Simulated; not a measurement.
O3+, configuration [He] 2s2 2p1. Calculated with a radial shooting solver on a logarithmic mesh with Libxc functionals: scalar-relativistic Kohn-Sham, PBEsol, spin-unpolarised, spherical densities, point nucleus.

Unscreened Slater integrals over Kohn-Sham orbitals (hartree).

integral,value
"F0(2p,2p)",0.99249
"F2(2p,2p)",0.46517
"F0(2p,2s)",0.95158
"G1(2p,2s)",0.57493
"F0(2p,1s)",1.3777
"G1(2p,1s)",0.18368
"F0(2s,2s)",0.92469
"F0(2s,1s)",1.2984
"G0(2s,1s)",0.10823
"F0(1s,1s)",4.7251

Derived for the open shells (J is the average intra-shell exchange parameter used in DFT+U). 2p: J = F2/5 = 0.09303 hartree.

Run time: the calculation behind this needed 0.06 s of wall time on one thread (processor not recorded).
